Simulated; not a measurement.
Problem. The fermium ion Fm51+, configuration [Kr] 4d10 4f3. Calculated with a radial shooting solver on a logarithmic mesh with Libxc functionals: non-relativistic Kohn-Sham, LB94 model potential, spin-polarised, spherical densities, point nucleus; open shells are filled with parallel spins first (spin-orbit coupling, left out, can overturn this in heavy ions); relativity is left out, which matters for an element this heavy. Some entries of the table are withheld. Estimate them.

| orbital | occ. | eigenvalue (eV) | <1/r> (bohr^-1) | r(max) (bohr) |
|---|---|---|---|---|
| 1s down | 1 | -122148.1 | 99.48 | 0.01004 |
| 1s up | 1 | -122148.1 | 99.48 | 0.01004 |
| 2s down | 1 | -23572.56 | 23.68 | 0.05415 |
| 2s up | 1 | -23572.23 | 23.68 | 0.05415 |
| 2p down | 3 | -22953.71 | 23.75 | 0.04185 |
| 2p up | 3 | -22953.47 | 23.75 | 0.04185 |
| 3s up | 1 | -7865.493 | 9.490 | 0.1450 |
| 3s down | 1 | -7863.274 | 9.496 | 0.1450 |
| 3p up | 3 | -7562.473 | 9.459 | 0.1356 |
| 3p down | 3 | -7560.749 | 9.464 | 0.1356 |
| 3d up | 5 | -6997.210 | 9.398 | 0.1053 |
| 3d down | 5 | -6996.515 | 9.402 | 0.1053 |
| 4s up | 1 | -3570.553 | 4.652 | 0.3026 |
| 4s down | 1 | -3563.569 | 4.644 | 0.3028 |
| 4p up | 3 | -3427.004 | 4.604 | 0.2973 |
| 4p down | 3 | -3419.848 | 4.597 | 0.2975 |
| 4d up | 5 | -3165.093 | (1) | 0.2808 |
| 4d down | 5 | -3157.595 | (2) | 0.2810 |
| 4f up | 3 | (3) | 4.361 | 0.2260 |
| 4f down | 0 | (4) | 4.363 | 0.2256 |

Solution. 
(1) 4d up <1/r> (bohr^-1): 4.511
(2) 4d down <1/r> (bohr^-1): 4.506
(3) 4f up eigenvalue (eV): -2827.211
(4) 4f down eigenvalue (eV): -2820.034

Run time: the run behind this took 0.16 s of wall time on one thread (processor not recorded).
